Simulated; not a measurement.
Born–Oppenheimer molecular dynamics of ClH9N2OSi (14 atoms, charge 0, multiplicity 1). It starts from a rough guess of a transition structure, not a stationary point.

Computed with UKS CAM-B3LYP/STO-3G.

```yaml
ensemble: NVE (velocity Verlet)
time_step: 0.5 fs
steps_asked: 150
starting_velocities_drawn_for: 100 K
seed: 602489
```

Frames 5 fs apart, positions in Å, forces in eV/Å.

Velocities at 0 fs (Å/ps):

```
Si 1.11 -0.10 -0.80
N 0.49 -2.22 0.43
H -0.08 -16.53 8.20
H -10.13 -0.43 -6.33
Cl -1.07 0.29 0.14
H -10.22 -7.12 -1.50
O 1.62 2.89 -0.21
H -7.67 21.44 3.90
N -2.08 -1.22 1.95
H 12.44 -4.62 4.97
H 3.64 5.40 -9.78
H -7.82 -15.73 5.49
H 19.96 5.81 -10.75
H 3.04 6.21 -6.49
```

```xyz
14
Properties=species:S:1:pos:R:3:forces:R:3 time_fs=0 energy_less_start_eV=0.000 T=100
Si 1.297 0.956 -0.079 -5.09 -2.94 0.59
N 0.656 -0.884 0.754 -1.83 4.32 -3.63
H 1.509 0.613 -1.474 0.29 0.40 0.09
H 0.976 1.926 0.963 0.22 0.20 -0.46
Cl 3.307 0.743 0.507 1.16 -0.19 0.36
H -1.283 0.269 -0.721 0.32 0.30 0.36
O -0.599 1.345 -0.806 2.86 -5.10 -1.26
H -0.575 -1.113 0.272 -0.89 0.44 -0.61
N -1.735 -0.941 -0.375 5.23 3.02 1.08
H 0.657 -0.827 1.763 0.27 0.00 1.95
H 1.307 -1.604 0.474 1.39 -1.38 -0.28
H -1.101 1.997 -0.321 -1.68 2.40 2.26
H -1.859 -1.553 -1.163 -0.55 -1.27 -1.38
H -2.557 -0.925 0.205 -1.70 -0.21 0.93
14
Properties=species:S:1:pos:R:3:forces:R:3 time_fs=5 energy_less_start_eV=-0.394 T=353
Si 1.281 0.943 -0.080 -3.99 -3.19 0.93
N 0.651 -0.864 0.736 1.09 1.82 -0.49
H 1.539 0.577 -1.446 0.07 0.43 -0.29
H 0.959 1.958 0.892 0.26 0.43 -0.11
Cl 3.305 0.744 0.509 1.01 -0.09 0.40
H -1.280 0.285 -0.699 0.61 0.75 -0.17
O -0.581 1.334 -0.808 -1.48 -0.64 2.25
H -0.692 -1.015 0.235 0.12 -0.99 0.14
N -1.711 -0.927 -0.362 -0.32 1.23 -0.36
H 0.747 -0.856 1.827 -0.04 0.18 -1.83
H 1.376 -1.626 0.433 -1.20 1.34 0.47
H -1.169 2.005 -0.182 2.00 -1.80 -1.44
H -1.808 -1.570 -1.226 0.07 0.81 1.57
H -2.642 -0.931 0.206 1.81 -0.27 -1.07
14
Properties=species:S:1:pos:R:3:forces:R:3 time_fs=10 energy_less_start_eV=-1.213 T=878
Si 1.232 0.903 -0.073 -1.21 -1.99 0.16
N 0.652 -0.802 0.699 -0.47 2.68 -1.36
H 1.582 0.644 -1.464 -0.29 0.35 0.24
H 0.998 2.070 0.776 0.01 -0.25 -0.34
Cl 3.311 0.744 0.514 0.34 -0.18 0.41
H -1.155 0.422 -0.706 -1.03 -1.86 -0.09
O -0.569 1.298 -0.790 2.34 -0.75 -0.61
H -0.774 -1.094 0.231 0.54 0.02 0.39
N -1.675 -0.884 -0.353 1.28 1.52 -0.95
H 0.840 -0.833 1.705 -0.10 0.65 1.52
H 1.330 -1.509 0.416 1.05 -0.97 -1.17
H -1.002 1.865 -0.130 -1.01 1.60 1.43
H -1.757 -1.538 -1.128 0.28 -0.82 -1.22
H -2.553 -0.990 0.119 -1.72 0.00 1.59
14
Properties=species:S:1:pos:R:3:forces:R:3 time_fs=15 energy_less_start_eV=-1.309 T=939
Si 1.172 0.849 -0.066 0.69 2.30 -1.78
N 0.658 -0.710 0.649 1.18 -1.92 1.26
H 1.570 0.780 -1.448 0.03 -0.32 -0.10
H 1.047 2.135 0.601 0.01 -0.38 0.33
Cl 3.318 0.743 0.521 -0.21 -0.47 0.40
H -1.196 0.283 -0.722 0.26 1.32 0.33
O -0.537 1.258 -0.766 -0.41 -0.05 1.44
H -0.750 -1.156 0.289 0.16 1.58 -0.57
N -1.636 -0.829 -0.356 -1.80 -3.74 0.56
H 0.893 -0.686 1.698 -0.18 -0.23 -1.14
H 1.357 -1.435 0.252 -0.84 0.87 0.80
H -0.918 1.851 -0.009 -0.13 -0.65 -1.09
H -1.656 -1.562 -1.142 -0.17 0.94 0.59
H -2.558 -1.021 0.197 1.41 0.76 -1.04
14
Properties=species:S:1:pos:R:3:forces:R:3 time_fs=20 energy_less_start_eV=-0.865 T=651
Si 1.118 0.814 -0.075 3.85 6.09 -3.46
N 0.672 -0.641 0.613 -1.04 -2.71 1.77
H 1.557 0.848 -1.446 0.07 -0.67 -0.13
H 1.092 2.123 0.502 -0.19 0.06 0.83
Cl 3.324 0.738 0.531 -0.66 -0.65 0.27
H -1.238 0.317 -0.688 0.28 0.14 -0.31
O -0.505 1.217 -0.729 -2.35 1.32 1.16
H -0.671 -0.924 0.253 0.20 -0.40 0.08
N -1.612 -0.819 -0.353 0.57 -0.14 -0.23
H 0.931 -0.581 1.609 0.11 -0.73 0.74
H 1.317 -1.309 0.178 0.49 -1.21 0.23
H -0.921 1.815 0.004 0.26 -0.40 -1.16
H -1.582 -1.490 -1.137 -0.37 -0.41 -0.27
H -2.462 -0.936 0.193 -1.22 -0.31 0.48
14
Properties=species:S:1:pos:R:3:forces:R:3 time_fs=25 energy_less_start_eV=-0.721 T=559
Si 1.097 0.828 -0.111 5.40 5.67 -1.94
N 0.678 -0.621 0.609 0.56 -3.82 2.09
H 1.557 0.769 -1.474 -0.10 -0.38 -0.10
H 1.091 2.105 0.577 -0.33 -0.24 0.22
Cl 3.326 0.730 0.543 -0.88 -0.54 0.02
H -1.251 0.358 -0.719 -0.17 -1.45 -0.10
O -0.498 1.190 -0.685 -1.28 0.56 -2.01
H -0.586 -0.781 0.222 -0.71 -1.89 0.44
N -1.590 -0.818 -0.350 -1.11 0.79 -0.21
H 0.968 -0.625 1.613 -0.39 -0.13 0.07
H 1.309 -1.357 0.197 -0.48 0.02 0.23
H -0.939 1.806 -0.091 -0.92 1.98 1.38
H -1.593 -1.479 -1.154 -0.22 -0.24 0.29
H -2.486 -0.896 0.201 0.64 -0.31 -0.38
14
Properties=species:S:1:pos:R:3:forces:R:3 time_fs=30 energy_less_start_eV=-1.165 T=847
Si 1.119 0.887 -0.162 2.62 1.02 0.85
N 0.686 -0.660 0.637 -0.20 -2.45 0.97
H 1.536 0.604 -1.524 -0.11 0.18 0.11
H 1.029 2.045 0.713 0.15 0.07 -0.20
Cl 3.322 0.718 0.555 -0.83 -0.22 -0.31
H -1.288 0.182 -0.757 0.86 2.30 0.52
O -0.521 1.186 -0.656 -2.81 3.09 -0.25
H -0.600 -0.990 0.288 0.58 0.87 0.02
N -1.582 -0.812 -0.353 -2.20 -4.34 -0.06
H 0.934 -0.706 1.666 -0.21 0.34 -0.64
H 1.250 -1.464 0.244 0.06 0.61 0.11
H -0.999 1.982 -0.129 1.47 -2.30 -1.31
H -1.654 -1.537 -1.123 0.09 0.37 0.46
H -2.483 -0.918 0.190 0.52 0.45 -0.28
14
Properties=species:S:1:pos:R:3:forces:R:3 time_fs=35 energy_less_start_eV=-1.001 T=742
Si 1.163 0.956 -0.207 0.49 -3.14 2.57
N 0.688 -0.733 0.677 -0.81 1.64 -1.57
H 1.492 0.486 -1.548 0.01 0.76 0.12
H 0.987 1.999 0.796 0.19 0.39 -0.64
Cl 3.312 0.704 0.565 -0.92 0.10 -0.61
H -1.194 0.316 -0.663 -1.36 -2.10 0.29
O -0.568 1.209 -0.643 3.08 -0.38 -2.33
H -0.546 -1.052 0.344 -0.87 1.03 -0.99
N -1.596 -0.857 -0.357 1.51 -0.06 1.08
H 0.880 -0.724 1.686 0.38 0.09 0.85
H 1.248 -1.506 0.288 0.89 -0.38 -0.12
H -0.938 1.981 -0.242 -1.65 2.63 1.60
H -1.703 -1.583 -1.073 -0.10 -0.51 -0.84
H -2.467 -0.878 0.182 -0.86 -0.06 0.59
14
Properties=species:S:1:pos:R:3:forces:R:3 time_fs=40 energy_less_start_eV=-0.620 T=498
Si 1.212 1.001 -0.231 -1.87 -3.57 3.23
N 0.681 -0.787 0.697 1.09 2.06 -1.08
H 1.459 0.528 -1.562 0.42 0.55 -0.44
H 1.002 2.047 0.745 0.49 0.64 -0.38
Cl 3.297 0.691 0.571 -0.50 0.14 -0.61
H -1.292 0.197 -0.536 0.46 1.39 -1.60
O -0.594 1.247 -0.650 -0.13 0.83 0.28
H -0.599 -0.940 0.243 1.29 -1.65 1.10
N -1.602 -0.916 -0.345 -2.77 -0.16 0.68
H 0.876 -0.713 1.758 -0.20 -0.09 -1.42
H 1.381 -1.541 0.347 -0.98 1.16 0.63
H -1.006 2.109 -0.221 0.84 -1.74 -0.45
H -1.756 -1.643 -1.114 0.33 1.17 0.76
H -2.515 -0.836 0.231 1.53 -0.73 -0.70
14
Properties=species:S:1:pos:R:3:forces:R:3 time_fs=45 energy_less_start_eV=-0.894 T=673
Si 1.245 1.016 -0.229 -2.96 -2.17 1.52
N 0.683 -0.799 0.693 -0.28 3.38 -2.26
H 1.512 0.710 -1.637 0.20 0.39 0.54
H 1.120 2.227 0.590 0.25 -0.11 -0.54
Cl 3.277 0.679 0.573 -0.17 -0.19 -0.29
H -1.334 0.219 -0.667 0.58 -0.52 0.93
O -0.609 1.287 -0.662 1.07 -1.29 -0.43
H -0.483 -1.095 0.291 -0.71 0.31 -0.35
N -1.626 -0.966 -0.322 3.52 2.68 -0.21
H 0.848 -0.703 1.695 -0.29 0.45 1.60
H 1.419 -1.461 0.461 1.11 -1.19 -0.91
H -1.012 2.080 -0.177 0.13 -0.42 0.23
H -1.773 -1.579 -1.116 -0.48 -0.98 -1.03
H -2.445 -0.939 0.253 -1.98 -0.36 1.22
14
Properties=species:S:1:pos:R:3:forces:R:3 time_fs=50 energy_less_start_eV=-0.937 T=701
Si 1.254 1.013 -0.213 -2.25 -0.18 0.25
N 0.694 -0.766 0.661 1.77 0.64 0.30
H 1.612 0.970 -1.617 -0.11 -0.40 0.22
H 1.291 2.385 0.321 -0.38 -0.64 0.00
Cl 3.257 0.665 0.573 0.29 -0.43 0.15
H -1.260 0.206 -0.644 -0.22 0.07 1.15
O -0.608 1.304 -0.680 1.64 -2.46 -0.47
H -0.475 -1.215 0.289 -0.78 1.20 -0.85
N -1.622 -0.986 -0.299 -0.57 -0.52 -0.06
H 0.744 -0.630 1.745 0.00 -0.19 -1.70
H 1.523 -1.460 0.469 -1.37 1.29 0.38
H -1.005 1.994 -0.079 -0.36 0.22 0.67
H -1.849 -1.583 -1.175 0.48 0.75 1.30
H -2.509 -1.125 0.345 1.87 0.65 -1.35
14
Properties=species:S:1:pos:R:3:forces:R:3 time_fs=55 energy_less_start_eV=-0.635 T=508
Si 1.245 1.007 -0.195 -0.56 0.04 -0.77
N 0.720 -0.708 0.622 -2.27 2.79 -2.56
H 1.689 1.135 -1.553 -0.37 -1.17 -0.44
H 1.378 2.419 0.068 -0.72 0.02 1.16
Cl 3.239 0.649 0.574 0.72 -0.32 0.46
H -1.216 0.215 -0.420 -0.06 0.94 -1.74
O -0.589 1.292 -0.699 -1.28 -1.14 3.60
H -0.597 -1.118 0.135 1.83 -0.82 0.83
N -1.611 -1.000 -0.278 0.82 2.23 -0.54
H 0.639 -0.566 1.624 0.17 0.20 1.73
H 1.502 -1.331 0.502 1.77 -1.22 -0.16
H -1.016 1.860 0.107 1.18 -0.88 -1.94
H -1.843 -1.519 -1.114 0.36 -0.56 -1.73
H -2.380 -1.208 0.323 -1.58 -0.09 2.09
```

Of the whole run (75 fs, mean temperature of the second half 661 K): The conserved energy stayed within 0.75 meV per atom of its start (net change -0.7 meV per atom), so the integration is sound. The kinetic energy rose, since the run started high on the potential surface and went downhill. A run of 0.075 ps of so small a system gives no equilibrium averages. The orbitals were unrestricted but ended closed-shell. Limits of this set-up: minimal basis.

The run took 13 min on 1 thread of Arm Neoverse V1, with other jobs on the host, peak memory 0.19 GiB.
